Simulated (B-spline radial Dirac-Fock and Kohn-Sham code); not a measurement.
# Binding energies of Pa⁶²⁺ at several levels of theory

System: Pa⁶²⁺, [Ar] 3d10 4s1.

The density-functional columns are spherical, spin-unpolarised Dirac-Kohn-Sham results without Breit or QED terms: −ε is minus the orbital energy of the initial state and ΔSCF the difference of two total energies. The reference in the last column comes from Dirac-Fock energy differences between relaxed states, corrected for Breit and QED terms. All numbers are from a radial atomic solver, in eV; a selection of levels is shown. The Kohn-Sham columns are given as differences from the reference. For the 1s level of heavy atoms much of the gap between ΔSCF and the reference is the Breit and QED part, -706.8 eV here; for other levels the error of the functional can be larger.

```
level  LDA −ε − DF  LDA ΔSCF − DF  Dirac-Fock
   1s        -94.8         +706.8    116543.3
   2s       -214.8          -27.5     24962.4
2p1/2       -142.9          +90.6     24184.0
2p3/2       -181.3           +9.6     20579.8
3p1/2       -102.2          -19.1      8649.3
3p3/2       -102.6          -28.0      7772.3
3d3/2        -77.8           +8.4      7258.2
3d5/2        -81.3           +2.2      7078.7
   4s        -22.2          +15.7      4453.6
```

For the outermost level NIST gives 4454 ± 5 eV (semi-empirical); the differences from it are LDA −ε -22.62, LDA ΔSCF +15.31, Dirac-Fock -0.38 eV.

Values without a named source are computed, but for edge energies of neutral atoms, which are taken from tables.
